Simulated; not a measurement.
Calculated with an electronic-structure code (gas phase, PBE0-D4/def2-TZVP geometries, no zero-point term in ΔE). CCSD(T)/CBS adds triple-zeta CCSD(T) − MP2 to the extrapolated MP2 energy (def2 sets, frozen cores). This one scheme is used for every species. Functionals use def2-TZVPP. One conformer a species, not always the lowest.

Reaction (substitution at a C–C bond): `[SiH3]SCC=S` + CH₃NH₂ → `CNCS[SiH3]` + `C=S`

```json
{"species": "`[SiH3]SCC=S`", "PBE energy (Eh)": "-1165.15033"}
{"species": "CH₃NH₂", "PBE energy (Eh)": "-95.76706"}
{"species": "`CNCS[SiH3]`", "PBE energy (Eh)": "-823.63818"}
{"species": "`C=S`", "PBE energy (Eh)": "-437.26446"}
```

(1) Work out ΔE.

Largest T1 diagnostic among the species: 0.016.

Results:

(1) ΔE = (-823.63818) + (-437.26446) − (-1165.15033) − (-95.76706) = 0.01475 Eh = +38.7 kJ/mol. CCSD(T)/CBS gives +41.0 kJ/mol.

The D4 term adds +5.2 kJ/mol with B3LYP and +2.8 kJ/mol with PBE0; it sums over pairs of atoms, weighted by their polarisabilities, and B3LYP, whose exchange is more repulsive, gets the larger term. In def2-TZVPP, CCSD(T) changes the Hartree–Fock value by +5.4 kJ/mol (the triples alone add +1.3 kJ/mol) and MP2 changes it by +12.7 kJ/mol.

B3LYP here is the variant with VWN-RPA as its local correlation; programs differ in this.

Wall times of runs on species here (4 to 14 atoms): PBE0-D4/def2-TZVPP single point (4 runs), 0.6 to 4.2 s each; CCSD(T)/def2-TZVPP single point (4 runs), 1.8 s to 7.1 min each. They ran on 2 to 4 threads of Arm Neoverse V1 or Intel Xeon Platinum 8488C (where recorded). Some hosts were shared, and the program was a development build.
